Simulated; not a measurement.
Input (CCSD(T)/def2-SVPD):

Input:
```yaml
crystal:
  periodic: [false, false, false]
  atoms:
    - {symbol: Na, position_ang: [-0.94533733, -0.37410491, -0.72509004]}
    - {symbol: O, position_ang: [1.15903644, 0.34829250, 0.88122968]}
    - {symbol: H, position_ang: [1.12641913, 1.32881402, 0.92615296]}
basis:
  gaussian:
    orbitals: def2-SVPD
magnetization: {spin_polarized: true, initial_magnetization: 2}
correlation: {method: ccsd_t, electrons: outside_noble_gas}
output: {forces: true}
```

End of the output:

```
determinant -6452.57103061 eV, -237.1276116651 hartree, with singles and doubles -6457.33210753 eV, -237.3025780146 hartree
determinant -6452.41532063 eV, -237.1218894289 hartree, with singles and doubles -6457.17784541 eV, -237.2969089866 hartree
determinant -6450.96029629 eV, -237.0684182705 hartree, with singles and doubles -6455.72629298 eV, -237.2435654186 hartree
determinant -6450.89382184 eV, -237.0659753799 hartree, with singles and doubles -6455.63542430 eV, -237.2402260561 hartree
determinant -6450.75627760 eV, -237.0609207223 hartree, with singles and doubles -6455.51741435 eV, -237.2358892704 hartree
determinant -6450.63754375 eV, -237.0565573335 hartree, with singles and doubles -6455.37117172 eV, -237.2305149528 hartree
determinant -6450.57234698 eV, -237.0541613966 hartree, with singles and doubles -6455.40967540 eV, -237.2319299371 hartree
determinant -6450.32244306 eV, -237.0449775969 hartree, with singles and doubles -6455.15585737 eV, -237.2226022964 hartree
determinant -6452.57103061 eV, -237.1276116651 hartree, with singles and doubles -6457.34764146 eV, -237.3031488761 hartree
determinant -6452.41532063 eV, -237.1218894289 hartree, with singles and doubles -6457.19232798 eV, -237.2974412110 hartree
6 core orbitals not correlated
reference -6452.57103061 eV, -237.1276116651 hartree; 5, 3 occupied and 38, 40 virtual orbitals, 459 factors
densities: 0.13 GiB planned
second order -4.36051185 eV of doubles, -0.00000000 eV of singles
coupled cluster: 0.11 GiB planned
cycle   1  -4.77661180 eV  change   -9.5e-7 eV  update   3.2e-6
cycle   2  -4.77661168 eV  change    1.1e-7 eV  update   2.3e-6
cycle   3  -4.77661200 eV  change   -3.2e-7 eV  update   1.5e-6
cycle   4  -4.77661230 eV  change   -3.0e-7 eV  update   6.3e-7
cycle   5  -4.77661217 eV  change    1.3e-7 eV  update   3.7e-7
cycle   6  -4.77661214 eV  change    2.3e-8 eV  update   1.8e-7
cycle   7  -4.77661217 eV  change   -2.4e-8 eV  update   8.5e-8
cycle   8  -4.77661219 eV  change   -2.3e-8 eV  update   3.9e-8
perturbative correction -0.08957404 eV, -0.0032917854 hartree
the calculation of the forces begins
Total energy: -6457.43721684 eV, -237.3064407108 hartree
Atom 0 at    -0.945337    -0.374105    -0.725090 Å, force     0.041453     0.002247     0.030799 eV/Å
Atom 1 at     1.159036     0.348293     0.881230 Å, force    -0.068086     0.025191    -0.048553 eV/Å
Atom 2 at     1.126419     1.328814     0.926153 Å, force     0.026633    -0.027438     0.017754 eV/Å
Dipole moment:     0.311005     0.231119     0.246153 e Å
```
